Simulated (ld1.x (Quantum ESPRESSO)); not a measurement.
## copper TM: all-electron and pseudo phase curves

copper, norm-conserving Troullier–Martins (Kleinman–Bylander form), made with ld1.x (Quantum ESPRESSO) 7.5 (PBEsol, scalar-relativistic). Core [Ne], reference 3s2 3p6 3d10 4s1 4p0. Waves: 3s (bound): rc 0.95 bohr; 3d (bound): rc 1.50 bohr; 4f channel at 0.2 Ry: rc 1.35 bohr; 3p (bound): rc 1.00 bohr. Local part: the p channel. Core correction: Bessel-smoothed model core inside 0.85 bohr.

Occupied shells without a wave of their own: 4s. They enter only through the test configuration that unscreens the potential, and ld1.x also counts them in the model core charge.

The phase is arctan(r·u′/u) with u = r·R(r), unwrapped; energies in Ry, scanned from -10 to 5 Ry. A pole is an energy at which the radial function vanishes at the test radius. The pseudo phase is shifted by a multiple of π to meet the all-electron one at the reference energy, and phase errors are pseudo minus all-electron; the curves can meet again beyond the range given. Levels narrower than the energy grid can be missing from the lists of poles.

**Question.** For each channel, where are the poles, and over which energies does the pseudopotential scatter like the atom?

**Answer.**

```tsv
channel	radius (bohr)	reference energy (Ry)	poles, all-electron	poles, pseudo	unbroken range about the reference energy with phases within 0.05 rad	phase error 1 Ry above the reference energy (rad)
s	1.65	-8.41	-8.25	-8.25	below -0.1	-0.000
p	1.65	-5.29	-5.03	-5.03	below 2.6	-0.000
d	1.65	-0.37	0.32	0.33	below 3.3	+0.005
f	1.65	0.20	none	none	the whole range	+0.000
```

ld1.x takes every shell without a wave as core, so the model core holds the 4s electrons as well and exchange and correlation see them twice. This cancels in the reference configuration, but the file is broken for other ones, and its errors say nothing about a proper core correction.

Phases in the s channel:

| E (Ry) | all-electron | pseudo |
| --- | --- | --- |
| -10.00 | 1.327 | 1.327 |
| -9.76 | 1.316 | 1.315 |
| -9.52 | 1.300 | 1.300 |
| -9.28 | 1.275 | 1.275 |
| -9.04 | 1.230 | 1.230 |
| -8.80 | 1.108 | 1.108 |
| -8.56 | 0.016 | 0.013 |
| -8.32 | -1.509 | -1.510 |
| -8.08 | -1.656 | -1.656 |
| -7.84 | -1.706 | -1.706 |
| -7.60 | -1.733 | -1.734 |
| -7.36 | -1.751 | -1.752 |
| -7.12 | -1.765 | -1.765 |
| -6.88 | -1.776 | -1.776 |
| -6.64 | -1.786 | -1.786 |
| -6.40 | -1.794 | -1.795 |
| -6.16 | -1.803 | -1.803 |
| -5.92 | -1.811 | -1.812 |
| -5.68 | -1.819 | -1.820 |
| -5.44 | -1.827 | -1.828 |
| -5.20 | -1.836 | -1.837 |
| -4.96 | -1.844 | -1.845 |
| -4.72 | -1.853 | -1.854 |
| -4.48 | -1.863 | -1.864 |
| -4.24 | -1.873 | -1.874 |
| -4.00 | -1.883 | -1.885 |
| -3.76 | -1.895 | -1.897 |
| -3.52 | -1.907 | -1.910 |
| -3.28 | -1.921 | -1.923 |
| -3.04 | -1.935 | -1.939 |
| -2.80 | -1.951 | -1.955 |
| -2.56 | -1.969 | -1.974 |
| -2.32 | -1.989 | -1.995 |
| -2.08 | -2.011 | -2.018 |
| -1.84 | -2.036 | -2.045 |
| -1.60 | -2.065 | -2.075 |
| -1.36 | -2.098 | -2.111 |
| -1.12 | -2.136 | -2.152 |
| -0.88 | -2.180 | -2.201 |
| -0.64 | -2.233 | -2.260 |
| -0.40 | -2.297 | -2.332 |
| -0.16 | -2.374 | -2.419 |
| 0.08 | -2.467 | -2.527 |
| 0.32 | -2.582 | -2.660 |
| 0.56 | -2.722 | -2.822 |
| 0.80 | -2.888 | -3.013 |
| 1.04 | -3.079 | -3.224 |
| 1.28 | -3.284 | -3.439 |
| 1.52 | -3.486 | -3.639 |
| 1.76 | -3.672 | -3.813 |
| 2.00 | -3.832 | -3.958 |
| 2.24 | -3.966 | -4.075 |
| 2.48 | -4.075 | -4.170 |
| 2.72 | -4.165 | -4.248 |
| 2.96 | -4.238 | -4.311 |
| 3.20 | -4.299 | -4.364 |
| 3.44 | -4.350 | -4.409 |
| 3.68 | -4.393 | -4.447 |
| 3.92 | -4.431 | -4.480 |
| 4.16 | -4.463 | -4.509 |
| 4.40 | -4.491 | -4.534 |
| 4.64 | -4.515 | -4.557 |
| 4.88 | -4.537 | -4.577 |

Timing: the run behind this took 4.4 s (wall time) on one thread (processor not recorded).
